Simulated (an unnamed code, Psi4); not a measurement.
Psi4 was given this input:
```
memory 2 GB

molecule mol {
-1 2
  C    -0.087400    1.168800    0.761600
  C     0.008200   -0.094900   -0.083600
  C    -0.105000   -1.324500    0.813300
  C    -1.109400   -0.107100   -1.122300
  As    1.773000   -0.196900   -1.066200
  H    -1.037600    1.200900    1.296900
  H    -0.022600    2.058900    0.133800
  H     0.717700    1.202800    1.496600
  H    -0.025700   -2.240600    0.222600
  H    -1.055400   -1.335100    1.343900
  H     0.698400   -1.327200    1.552400
  H    -1.060600   -1.016300   -1.727100
  H    -1.019500    0.754200   -1.789500
  H    -2.088800   -0.067000   -0.641700
  H     1.818900    1.275200   -1.361100
  H     2.595800    0.048900    0.170400
}

set basis sto-3g
set reference uks
set scf_type pk
set puream true
set d_convergence 1e-8
set dft_radial_points 99
set dft_spherical_points 590

energy('revpbe')
print_variables()
```

Task: Convert this to an input for the unnamed code.

Result: Several could match; the one computed here: 
Unnamed-code input:
```yaml
crystal:
  periodic: [false, false, false]
  atoms:
    - {symbol: C, position_ang: [-0.08740000, 1.16880000, 0.76160000]}
    - {symbol: C, position_ang: [0.00820000, -0.09490000, -0.08360000]}
    - {symbol: C, position_ang: [-0.10500000, -1.32450000, 0.81330000]}
    - {symbol: C, position_ang: [-1.10940000, -0.10710000, -1.12230000]}
    - {symbol: As, position_ang: [1.77300000, -0.19690000, -1.06620000]}
    - {symbol: H, position_ang: [-1.03760000, 1.20090000, 1.29690000]}
    - {symbol: H, position_ang: [-0.02260000, 2.05890000, 0.13380000]}
    - {symbol: H, position_ang: [0.71770000, 1.20280000, 1.49660000]}
    - {symbol: H, position_ang: [-0.02570000, -2.24060000, 0.22260000]}
    - {symbol: H, position_ang: [-1.05540000, -1.33510000, 1.34390000]}
    - {symbol: H, position_ang: [0.69840000, -1.32720000, 1.55240000]}
    - {symbol: H, position_ang: [-1.06060000, -1.01630000, -1.72710000]}
    - {symbol: H, position_ang: [-1.01950000, 0.75420000, -1.78950000]}
    - {symbol: H, position_ang: [-2.08880000, -0.06700000, -0.64170000]}
    - {symbol: H, position_ang: [1.81890000, 1.27520000, -1.36110000]}
    - {symbol: H, position_ang: [2.59580000, 0.04890000, 0.17040000]}
basis:
  gaussian:
    orbitals: STO-3G
hamiltonian:
  xc: revpbe
total_charge: -1
magnetization: {spin_polarized: true, initial_magnetization: 1}
accuracy: high
```

Both were run: Psi4 gave -2367.220709 Eh and the unnamed code -2367.220710 Eh, 0.000 mEh apart.
